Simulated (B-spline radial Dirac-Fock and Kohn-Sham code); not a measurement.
# Pu⁴⁺: eigenvalues, ΔSCF and the reference

System: Pu⁴⁺, 1s2 2s2 2p6 3s2 3p6 3d10 4s2 4p6 4d10 4f14 5s2 5p6 5d10 5f4 6s2 6p6.

The density-functional columns are spherical, spin-unpolarised Dirac-Kohn-Sham results without Breit or QED terms: −ε is minus the orbital energy of the initial state and ΔSCF the difference of two total energies. The reference in the last column comes from Dirac-Fock (average of configuration) total-energy differences with a finite nucleus, the Breit interaction including its frequency dependence, and self-energy and vacuum-polarisation corrections. All numbers are from a radial atomic solver, in eV; a selection of levels is shown. For the 1s level of heavy atoms much of the gap between ΔSCF and the reference is the Breit and QED part, -794.1 eV here; for other levels the error of the functional can be larger.

| level | PBE −ε | PBE ΔSCF | LDA −ε | LDA ΔSCF | Dirac-Fock |
| --- | --- | --- | --- | --- | --- |
| K | 121912.6 | 122715.3 | 121824.1 | 122623.6 | 121831.5 |
| L1 | 22991.9 | 23147.0 | 22977.3 | 23132.7 | 23164.2 |
| L2 | 22215.1 | 22419.3 | 22207.7 | 22412.0 | 22317.3 |
| L3 | 17954.4 | 18110.6 | 17951.4 | 18107.8 | 18107.1 |
| M1 | 5876.4 | 5924.3 | 5872.5 | 5920.6 | 5992.4 |
| M2 | 5516.6 | 5568.8 | 5514.9 | 5567.3 | 5609.2 |
| M3 | 4529.4 | 4573.8 | 4528.9 | 4573.4 | 4625.3 |
| M4 | 3953.9 | 4007.7 | 3954.1 | 4007.9 | 4025.4 |
| M5 | 3755.9 | 3807.1 | 3756.2 | 3807.5 | 3830.7 |
| N1 | 1547.6 | 1569.8 | 1545.7 | 1567.9 | 1617.9 |
| N2 | 1383.2 | 1405.5 | 1382.3 | 1404.7 | 1443.5 |
| N3 | 1123.0 | 1143.2 | 1122.1 | 1142.4 | 1181.9 |
| N4 | 859.8 | 880.2 | 859.7 | 880.2 | 904.3 |
| N5 | 812.3 | 832.1 | 812.1 | 832.1 | 856.5 |
| N6 | 466.1 | 486.9 | 466.6 | 487.3 | 489.4 |
| N7 | 453.5 | 474.0 | 453.9 | 474.4 | 477.2 |
| O1 | 379.3 | 391.3 | 379.5 | 391.6 | 408.0 |
| O2 | 314.2 | 325.8 | 314.6 | 326.3 | 337.0 |
| O3 | 250.8 | 261.6 | 250.8 | 261.6 | 274.1 |
| O4 | 154.7 | 164.8 | 154.9 | 165.0 | 166.8 |
| O5 | 145.2 | 155.1 | 145.3 | 155.2 | 157.2 |
| O6,7 | 42.82 | 50.73 | 43.08 | 50.99 | 48.11 |
| P1 | 89.09 | 96.39 | 89.43 | 96.75 | 98.80 |
| P2 | 69.32 | 76.15 | 69.67 | 76.52 | 74.96 |
| P3 | 57.90 | 64.12 | 58.15 | 64.39 | 63.01 |

**Question.** Order the estimates of the K (1s) level by their distance from the Dirac-Fock value, nearest first.
A. LDA ΔSCF
B. PBE ΔSCF
C. LDA −ε
D. PBE −ε

**Answer.** C (7.4 eV), D (81.1 eV), A (792.1 eV), B (883.8 eV).

An eigenvalue near the reference for a deep level is a cancellation of errors: it lacks relaxation, carries self-interaction and omits Breit and QED terms.

Values without a named source are computed, but for edge energies of neutral atoms, which are taken from tables.
